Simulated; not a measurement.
Re3+, configuration [Xe] 4f14 5d3.75 6s0.25 (fractional occupations, a model configuration). All-electron calculation, Dirac Kohn-Sham, BLYP, spin-unpolarised, spherical densities, point nucleus; open shells fill j = l - 1/2 first. Program: a radial shooting solver on a logarithmic mesh with Libxc functionals.

Spin-orbit splittings of the eigenvalues, e(l+1/2) - e(l-1/2), with zeta = 2 splitting/(2l+1) and mean radii in bohr:

shell  occ.  splitting (eV)  zeta (eV)  <r> j=l-1/2  <r> j=l+1/2
2p        6            1440      960.2      0.06246      0.07053
3p        6           312.8      208.5       0.1870       0.2019
3d       10           67.89      27.15       0.1765       0.1811
4p        6           73.01      48.68       0.4450       0.4785
4d       10           13.49      5.394       0.4934       0.5048
4f       14           2.515     0.7186       0.5754       0.5841
5p        6           11.19      7.459        1.129        1.226
5d     3.75           1.107     0.4430        1.657        1.703

Run time: the run behind this needed 0.26 s (wall time) on one thread (processor not recorded).
